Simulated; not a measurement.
Po IX, configuration [Xe] 4f14 5d8 (the NIST ground configuration).

Calculated with a radial shooting solver on a logarithmic mesh with Libxc functionals: Dirac Kohn-Sham, PBE, spin-unpolarised, spherical densities, finite nucleus; open shells are shared between the two j in proportion to 2j + 1; Fermi nuclear charge, rms radius 5.5628 fm.

Energy parts (eV):
| part | energy |
|---|---|
| total | -604733.24 |
| kinetic | 709629.88 |
| electron-nucleus | -1526442.19 |
| Hartree | 223048.65 |
| exchange-correlation | -10969.57 |

Orbitals (lengths in bohr, moments of r in powers of bohr; <r^-3> diverges for s and p1/2; r(max) is where P^2 peaks; r(90%) holds 90 % of the orbital's charge):
orbital  occ.  eigenvalue (eV)    r(max)      <r^2>  <r^-3>  r(90%)
1s1/2       2        -93151.04  0.009480  0.0003357       -  0.0285
2s1/2       2        -16892.51   0.05548   0.005020       -   0.102
2p1/2       2        -16250.53   0.04041   0.003517       -  0.0887
2p3/2       4        -13794.33   0.04835   0.004694   25480   0.101
3s1/2       2        -4185.944    0.1561    0.03249       -   0.248
3p1/2       2        -3893.565    0.1452    0.02944       -   0.239
3p3/2       4        -3341.672    0.1612    0.03572    6078   0.263
3d3/2       4        -2861.106    0.1249    0.02715    1070   0.237
3d5/2       6        -2744.535    0.1293    0.02884   863.8   0.243
4s1/2       2        -1060.642    0.3501     0.1546       -   0.530
4p1/2       2        -932.5214    0.3471     0.1561       -   0.537
4p3/2       4        -795.5001    0.3792     0.1864    1518   0.586
4d3/2       4        -586.7021    0.3695     0.1917   244.4   0.606
4d5/2       6        -561.1082    0.3791     0.2020   192.6   0.622
4f5/2       6        -289.5007    0.3322     0.2145   43.71   0.670
4f7/2       8        -283.4946    0.3366     0.2204   41.33   0.679
5s1/2       2        -282.1887    0.7518     0.7204       -    1.14
5p1/2       2        -236.4558    0.7830     0.8052       -    1.21
5p3/2       4        -208.2245    0.8554     0.9609   311.7    1.32
5d3/2     3.2        -141.5270    0.9577      1.300   39.12    1.56
5d5/2     4.8        -137.4876    0.9826      1.366   30.66    1.60
6s1/2       0        -107.4452     1.597      3.111       -    2.34
6p1/2       0         -92.9109     1.730      3.661       -    2.54
6p3/2       0         -86.2846     1.869      4.200   75.32    2.72
5f5/2       0         -72.4798     1.378      2.946   3.382    2.40
5f7/2       0         -72.0342     1.393      2.997   3.220    2.42
6d3/2       0         -65.3314     2.229      5.924   9.906    3.24
6d5/2       0         -64.2950     2.269      6.115   7.970    3.29

The highest occupied level is 5d5/2 at -137.49 eV. The density falls to 0.001 e/bohr^3 at r = 2.52 bohr. Summed over all electrons, <r^2> = 24.59 bohr^2, which gives a Langevin (diamagnetic) susceptibility term of -19.5 x 10^-6 cm^3/mol.

Run time: the calculation behind this took 0.2 s of wall time on one thread (processor not recorded).
